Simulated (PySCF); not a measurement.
# Electron correlation in Rb⁻ (rubidium, charge -1)

[Kr] 5s2, closed-shell 1S. All numbers are calculated (PySCF 2.14, scalar relativity by spin-free X2C-1e, in aug-cc-pwCVTZ-X2C with one added diffuse shell each of s, p, d, f type (11s10p8d4f, 109 functions)). Frozen: [Ar] 3d10; 10 electrons correlated.

```tsv
level	correlation energy (mhartree)
CCSD	-202.96
(T)	-6.41
CCSD(T)	-209.37
```

Diagnostics: T1 = 0.052, D1 = 0.1633, largest double amplitude 0.086.

T1 exceeds 0.03, a sign that the reference determinant is poor.

Cost of the coupled-cluster step: roughly 15 core-seconds, for 10 correlated electrons.
